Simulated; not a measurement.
A nudged elastic band was laid between two geometries of CH6Al2O (10 atoms, charge 0, multiplicity 1).

Method: RKS B3LYP/6-31G*.

- movable images: 5
- climbing image: yes
- spring: 5.0 eV/Å²
- optimiser: quadratic models (default)
- start path: through a guess of the saddle point
- force threshold: 0.03 eV/Å
- iteration limit: 43
- end points: relaxed

Initial state:

```xyz
10
Properties=species:S:1:pos:R:3
C -1.170 -0.254 -1.364
Al 0.220 -0.332 0.037
O 1.135 -1.786 0.231
Al 0.916 1.484 1.748
H -2.055 -0.836 -1.066
H -1.511 0.770 -1.560
H -0.820 -0.673 -2.317
H 0.993 -2.552 -0.340
H 0.225 1.625 3.185
H 2.067 2.555 1.446
```

Final state:

```xyz
10
Properties=species:S:1:pos:R:3
C -1.168 -0.251 -1.368
Al 0.200 -0.338 0.055
O 1.075 -1.811 0.285
Al 0.945 1.497 1.724
H -1.953 -1.005 -1.214
H -1.662 0.727 -1.418
H -0.729 -0.446 -2.356
H 0.912 -2.591 -0.261
H 2.116 2.537 1.393
H 0.265 1.682 3.161
```

(1) Which bonds break or form, and what moves?

(2) What energy profile does the band end with?

(3) What is the geometry of the highest image?

(4) What are the harmonic wavenumbers there?

Answers

(1) No bond is made or broken. The dihedral O3–Al2–Al4–H10 goes from 90 to -90°.

(2) It converged. The highest image is number 3 of 0 to 6, 1.2 kcal/mol above the ends, which have the same energy within 2 meV. A vibrational analysis at the climbing image gives one clearly imaginary mode, 89i cm⁻¹: a first-order saddle point.

| image | path coordinate (Å) | energy (kcal/mol) | dihedral O3–Al2–Al4–H10 (°) |
| --- | --- | --- | --- |
| 0 | 0.00 | 0.0 | 90 |
| 1 | 0.99 | 0.2 | 114 |
| 2 | 1.98 | 0.8 | 146 |
| 3 | 2.97 | 1.2 | 180 |
| 4 | 3.92 | 0.9 | -149 |
| 5 | 4.87 | 0.3 | -118 |
| 6 | 5.82 | 0.0 | -90 |

(3) 
```xyz
10
Properties=species:S:1:pos:R:3:forces:R:3
C -1.250 -0.250 -1.263 0.00 0.00 0.00
Al 0.285 -0.332 -0.024 0.00 0.00 0.00
O 1.356 -1.686 -0.099 0.00 0.00 0.00
Al 0.908 1.400 1.816 -0.01 0.00 0.00
H -2.144 -0.684 -0.793 0.00 0.00 0.00
H -1.503 0.785 -1.524 0.00 0.00 0.00
H -1.081 -0.799 -2.199 0.00 0.00 0.00
H 1.221 -2.387 -0.752 0.00 0.00 0.00
H 2.163 1.225 2.790 0.00 0.00 0.00
H 0.045 2.729 2.049 0.00 0.00 0.00
```

(4) 89i, 6, 108, 166, 189, 330, 388, 396, 516, 597, 635, 649, 731, 787, 842, 1274, 1485, 1491, 1881, 1899, 3022, 3088, 3106, 3813 cm⁻¹.

The run took 16 min on 1 thread of Intel(R) Xeon(R) Processor @ 2.50GHz (Skylake/Cascade Lake), on a shared host, peak memory 0.17 GiB.
